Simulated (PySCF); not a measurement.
Computed with B3LYP-D3(BJ)/def2-TZVP // BP86-D3(BJ)/def2-SVP run with PySCF 2.14.0. Gas-phase values, no solvent. One relaxed conformer stands for a flexible species; it need not be the lowest. B3LYP has the VWN-RPA correlation part, as in Gaussian. 

Reference species: [Zr(formamidinato)(Cl)3] (neutral, multiplicity 1).

```yaml
LUMO: -2.48 eV
mean_distance_from_the_central_atom_to_its_bonded_neighbours: 2.370 Å
coordination_number: 6
```

Changed species: [Zr(formamidinato)(OH)3] (X = OH; the reference has X = Cl).

Problem. What does the change do to the LUMO, mean distance from the central atom to its bonded neighbours and coordination number?

Solution. the LUMO goes up by 1.95 eV, to -0.53 eV; the mean distance from the central atom to its bonded neighbours drops by 0.176 Å, to 2.194 Å; the coordination number stays essentially unchanged.
